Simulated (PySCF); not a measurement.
The same groups moved round the core (norbornane formyl+boryl). All species are isolated molecules in the gas phase. One relaxed conformer stands for each flexible species; it need not be the lowest. Strings in code marks are SMILES.

The numbers are results of B3LYP-D3(BJ)/def2-TZVP // PBE0-D4/def2-SVP in PySCF, not measurements. B3LYP has the VWN-RPA correlation part, as in Gaussian. Delta-SCF ions had no search for a lower state. Excitations are Tamm–Dancoff values on a coarser integration grid. The basis has no diffuse functions, so Rydberg states are missing or too high.

| species | HOMO (eV) | vertical ionisation energy (Delta-SCF) (eV) | S1 excitation (TDA) (eV) |
|---|---|---|---|
| `B[C@]12CC[C@](CC2)(C=O)C1` | -7.13 | ___ | 4.14 |
| `B[C@@H]1[C@H]2CC[C@]1(C=O)CC2` | -7.05 | 9.30 | ___ |
| `B[C@@H]1[C@@H]2CC[C@H]1[C@@H](C=O)C2` | -7.11 | 9.34 | 4.28 |
| `C(=O)[C@@H]1C[C@@H]2C[C@H]1[C@@H](C2)B` | -7.15 | ___ | 4.23 |

Question: What belongs in the gaps?

Answer: 
- `B[C@]12CC[C@](CC2)(C=O)C1`, vertical ionisation energy (Delta-SCF) (eV): 9.35
- `B[C@@H]1[C@H]2CC[C@]1(C=O)CC2`, S1 excitation (TDA) (eV): 4.20
- `C(=O)[C@@H]1C[C@@H]2C[C@H]1[C@@H](C2)B`, vertical ionisation energy (Delta-SCF) (eV): 9.32
